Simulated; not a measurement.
Problem. All-electron calculation, scalar-relativistic Kohn-Sham, PBE, spin-unpolarised, spherical densities, finite nucleus; Fermi nuclear charge, rms radius of each element as measured or else 0.836 A^(1/3) + 0.57 fm. Program: a radial shooting solver on a logarithmic mesh with Libxc functionals. Response by self-consistent Sternheimer equations with the Hartree and adiabatic LDA kernel, the relativistic mass of each level held fixed and spin-orbit coupling left out. For heavy and open-shell atoms this level of theory can miss by tens of per cent. Estimate the static dipole polarisabilities of Re+ ([Xe] 4f14 5d5 6s1) and V2+ ([Ar] 3d3) and the C6 coefficients of the three pairs.

Solution. alpha = 31.36 and 5.461 bohr^3; C6 = 266.4 (Re+-Re+), 62.83 (Re+-V2+), 16.31 (V2+-V2+) hartree bohr^6.

Timing: of two timed runs behind this, the shorter took 0.71 s of wall time and the longer 1.8 s, on one thread (processor not recorded).
